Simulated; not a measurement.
Computed with an electronic-structure code on PBE0-D4/def2-TZVP structures; ΔE is electronic, products minus reactants. CCSD(T)/CBS adds triple-zeta CCSD(T) − MP2 to the extrapolated MP2 energy (def2 sets, frozen cores). DFT in def2-TZVPP. For Ge, Se outer-core shells are correlated without core-valence functions, which leaves a few kJ/mol of doubt a bond. Scalar relativity is left out up to krypton. Each species was taken in one conformer, which may not be the lowest.

Reaction (ligand exchange at a Ge–C bond): `O[CH](F)[GeH3]` + `[SiH3][SeH]` → `[SiH3][Se][GeH3]` + `OCF`

| level | ΔE (kJ/mol) | difference from CCSD(T)/CBS |
| --- | --- | --- |
| r2SCAN-D4 | -99.7 | 1.5 |
| PBE0-D4 | -104.1 | -2.9 |
| r2SCAN0-D4 | -105.3 | -4.1 |
| PBE-QIDH | -107.2 | -6.0 |
| r2SCAN | -99.1 | 2.1 |
| BHLYP | -102.5 | -1.3 |
| MP2/def2-SVP | -102.0 | -0.8 |
| HF/def2-TZVPP | -110.7 | -9.5 |
| CCSD(T)/def2-TZVPP | -99.7 | 1.5 |
| HF/CBS(def2) | -110.5 | -9.3 |
| CCSD(T)/CBS | -101.2 | 0 |

Largest T1 diagnostic among the species: 0.012.

From BLYP to BHLYP (50 % exact exchange), in def2-TZVPP and without D4, ΔE moves by −11.9 kJ/mol. In def2-TZVPP, CCSD(T) changes the Hartree–Fock value by +11.0 kJ/mol (the triples alone add +0.4 kJ/mol) and MP2 changes it by +3.8 kJ/mol. Leaving LDA and LC-ωPBE aside and taking each functional with its dispersion term where it has one, the values, not all of them listed here, spread over 13.8 kJ/mol, from BHLYP-D4 to BLYP-D4. LDA lies +5.8 kJ/mol from PBE without D4.

CCSD(T)/CBS has its own doubt, a few kJ/mol and more with outer-core shells, so smaller differences from it don't rank the levels.

Wall-clock times of runs on species here (6 to 9 atoms): BLYP-D4/def2-TZVPP single point (4 runs), 0.75 to 1.3 s each; PBE0-D4/def2-TZVPP single point (4 runs), 0.9 to 2.2 s each; r2SCAN0-D4/def2-TZVPP single point (4 runs), 1.4 to 3.2 s each; PBE0-D4/def2-TZVP vibrational analysis (4 runs), 24 to 96 s each. They ran on 2 to 4 threads of Intel Xeon 6975P-C or Intel Xeon Platinum 8581C (where recorded). Some hosts were shared, and the program was a development build.
